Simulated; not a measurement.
PBE against CCSD(T) for [BH3]+. Each level is taken at its own relaxed geometries (where no basis is named, def2-TZVP; correlated levels with the program's default frozen cores; DFT functionals carry a dispersion term only where D3 is named; B3LYP without a tag has the VWN-RPA local term).

The structure compared is the lowest at CCSD(T) among those that both levels reach and that pass the checks made (modes over 15 cm⁻¹, clear bonding, no singlet with degenerate open orbitals and, where defined, T1 under 0.022 for singlets or 0.03 for open shells and <S²> within 0.1 of the pure value). Its geometry at CCSD(T):

```xyz
4

B      0.0842    -0.1100     0.1840
H     -0.9562     0.1148    -0.5166
H      0.5129    -0.6704     1.1215
H      0.3593     0.6657    -0.7889
```
Charge +1, spin multiplicity 2.

```csv
quantity,B3LYP/6-31G*,PBE,r2SCAN,B3LYP (VWN5),PBE0,MP2/6-31G*,CCSD(T),PBE − CCSD(T)
quartet above doublet (kcal/mol),99.0,89.3,85.6,96.9,90.9,93.0,93.8,-4.5
shortest B–H bond of the doublet (Å),1.173,1.181,1.173,1.170,1.174,1.170,1.173,+0.007
longest B–H bond of the doublet (Å),1.276,1.285,1.275,1.275,1.276,1.268,1.274,+0.010
highest mode of the doublet (cm⁻¹),2906,2806,2869,2872,2866,2968,2876,-70
harmonic zero-point energy of the doublet (kcal/mol),13.46,13.04,13.27,13.36,13.43,13.80,13.50,-0.46
```

Energy differences are electronic, without zero-point terms. Open shells are unrestricted. CCSD(T) started from a stationary point reached with PBE0/def2-TZVP. Only some starts were tried; other isomers or loose complexes may lie lower. Modes are matched by rank, not by symmetry. The multiplicity alone is fixed; the levels may sit in different spatial states. 

CCSD(T) is a level with limits of its own, so these are differences from it and not errors. Differences are taken before rounding.
Like structures have the same bonds, angles within 12° and torsions within 30°; open shells and d-metal species must also agree within 0.045 Å and 12 % in the top mode, and such a diatomic may not be both longer by over 0.015 Å and stiffer by over 3 % at one level, to screen out the grossest mismatches of electronic state.
Bonds are judged by distance (1.2 times the sum of covalent radii, 1.32 for bridging hydrogen, 1.5 where pieces are held stiffly; atoms across a flat four-ring of two O, N, S or halogen bridges, and doubly bridged s-block atoms, are not joined).
